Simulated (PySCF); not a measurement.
**Question.** What does the PBE0-D3(BJ)/def2-SVP structure of `CP(C)C1=CC=CC=C1` look like in three dimensions?

**Answer.** 
```xyz
20
C8H11P angstrom
C     -2.020    1.238    0.446
P     -1.263    0.546   -1.099
C     -2.039   -1.127   -1.092
C      0.430    0.196   -0.468
C      1.289    1.294   -0.298
C      2.592    1.121    0.159
C      3.073   -0.160    0.433
C      2.238   -1.260    0.249
C      0.927   -1.084   -0.194
H     -1.928    0.550    1.301
H     -1.525    2.186    0.700
H     -3.084    1.453    0.263
H     -1.592   -1.754   -1.879
H     -1.955   -1.644   -0.123
H     -3.106   -1.007   -1.333
H      0.930    2.301   -0.535
H      3.241    1.990    0.291
H      4.098   -0.300    0.783
H      2.608   -2.268    0.456
H      0.291   -1.962   -0.323
```

Orientation and origin are arbitrary. Atoms count from 1 in this order. Of the pairs four or more bonds apart, C3···H20 is among the closest relative to their van der Waals radii: 2.59 Å, 89 % of the sum of Bondi's values. P2 (phosphine phosphorus) is pyramidal (angles 102.3°, 99.4° and 99.2°, sum 301.0°, 0.85 Å off the plane of its three neighbours). The 6-membered ring C4–C5–C6–C7–C8–C9 has internal angles of 118.3° to 121.0° (sum 720°, against 720° for a flat polygon); it is planar, 0.00 Å rms from its mean plane, widest ring torsion 1°.

Bonds between heavy atoms (Å): C1–P2 1.854, P2–C3 1.845, P2–C4 1.841, C4–C5 1.404, C5–C6 1.392, C6–C7 1.396, C7–C8 1.393, C8–C9 1.396, C4–C9 1.400.

Computed, not measured: PySCF 2.14.0, PBE0-D3(BJ)/def2-SVP geometry optimisation, gas phase.

Point group: C1 (no symmetry element, even within 0.4 Å). Whether it is a minimum is left open (no frequencies). The numbers are those of one conformer (C1–P2–C4–C5 -76°).

The PBE0-D3(BJ)/def2-SVP geometry optimisation behind this (20 atoms in its input) took 2.7 min on one thread of AMD EPYC 7R13, with a peak memory of 0.88 GiB. The host was shared with other jobs, which can slow a run.
